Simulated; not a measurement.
A set of 12 reactions (substitution), with CCSD(T)/CBS values in kJ/mol:

| reaction | ΔE |
| --- | --- |
| `N=C[Te][SiH3]` + CH₃SH → `CSC=N` + `[SiH3][TeH]` | -19.9 |
| `B/C=C/[SiH3]` + HCl → `[SiH3]/C=C/Cl` + BH₃ | 76.9 |
| `C=COCCCC` + `F[Si](F)(F)[SeH]` → `C=C[Se][Si](F)(F)F` + `CCCCO` | -1.5 |
| `C[Si](C)(N)N` + `O[CH2][GaH2]` → `CO[CH2][GaH2]` + `C[SiH](N)N` | 82.4 |
| `CCCN` + CH₃NH₂ → `CCCNC` + NH₃ | -14.0 |
| `CC(C)BS` + `O[Si](F)(F)F` → `CO[Si](F)(F)F` + `CCBS` | 56.0 |
| `C[CH]1[AlH][AlH]1` + `NCS[SiH3]` → `CNCS[SiH3]` + `[CH2]1[AlH][AlH]1` | 2.8 |
| `CC1CB1O` + `[NH2][SbH][OH]` → `C[O][SbH][NH2]` + `OB1CC1` | 51.3 |
| `C=CSCC` + `O[Si](O)(O)S` → `CCS[Si](O)(O)O` + `C=CS` | 13.3 |
| `CC(Cl)[SiH2]N` + H–F → `CC(F)[SiH2]N` + HCl | 42.7 |
| `OC[SeH]` + CH₃SH → `CSC[SeH]` + H₂O | -53.4 |
| `C=C(N)I` + HCl → `C=C(Cl)I` + NH₃ | 19.9 |

Computed with an electronic-structure code on PBE0-D4/def2-TZVP structures; ΔE is electronic, products minus reactants. CCSD(T)/CBS adds triple-zeta CCSD(T) − MP2 to the extrapolated MP2 energy (def2 sets, frozen cores). This one scheme is used for every species. Double bonds are as drawn, so ΔE can hold a change between cis and trans. Functionals use def2-TZVPP. B3LYP here is the variant with VWN-RPA as its local correlation; programs differ in this. Elements past krypton have def2 core potentials. For Ga, I, Sb, Se, Te outer-core shells are correlated without core-valence functions, which leaves a few kJ/mol of doubt a bond. Scalar relativity is left out up to krypton. One conformer a species, not always the lowest.

(1) Give the mean, mean absolute and largest difference (level minus CCSD(T)/CBS, kJ/mol) for: ωB97X-V, ωB97M-V, B2PLYP, PBE, r2SCAN, B3LYP, HF/def2-TZVPP, MP2/def2-TZVPP, CCSD/def2-TZVPP, CCSD(T)/def2-TZVPP, HF/def2-QZVPP, SCS-MP2/def2-QZVPP, HF/CBS(def2), CCSD/CBS(def2). (Estimate.)

The largest T1 diagnostic in the set is 0.014, for `[NH2][SbH][OH]` (customary mark 0.02).

CCSD(T)/CBS is a level of theory with its own doubt, and the functionals carry their triple-zeta basis error, so these figures describe this set and don't rank the functionals.

## Answers

(1) The program gave:
```tsv
level	mean	mean absolute	largest
ωB97X-V	-2.1	7.0	-15.0
ωB97M-V	-0.9	4.6	-11.3
B2PLYP	-1.1	5.6	12.9
PBE	-0.5	6.3	16.0
r2SCAN	-0.4	6.2	-13.8
B3LYP	-1.8	9.3	-22.4
HF/def2-TZVPP	-3.0	12.6	27.5
MP2/def2-TZVPP	0.6	2.9	7.2
CCSD/def2-TZVPP	-0.4	3.8	10.5
CCSD(T)/def2-TZVPP	-0.2	2.4	7.3
HF/def2-QZVPP	-3.0	12.6	27.1
SCS-MP2/def2-QZVPP	-1.0	1.5	-4.5
HF/CBS(def2)	-3.0	12.6	27.0
CCSD/CBS(def2)	-0.1	1.4	-3.7
```

Wall-clock times of runs on species here (2 to 19 atoms): PBE0-D4/def2-TZVPP single point (44 runs), 0.15 to 14 s each on 2 to 4 threads, plus one NVIDIA H100 GPU for 4 of the runs; CCSD(T)/def2-QZVPP single point (8 runs), 0.75 s to 5.6 min each on 2 to 4 threads, plus one NVIDIA H100 GPU for one of the runs; MP2/def2-QZVPP single point (36 runs), 4.9 to 39 s each on 2 to 4 threads, plus one NVIDIA H100 GPU for 4 of the runs; PBE0-D4/def2-TZVP vibrational analysis (34 runs), 0.8 s to 4.3 min each on 2 to 4 threads. They ran on various AMD EPYC, Arm Neoverse and Intel Xeon processors (where recorded). Some hosts and some GPUs were shared, so the times are rough. The program was a development build.
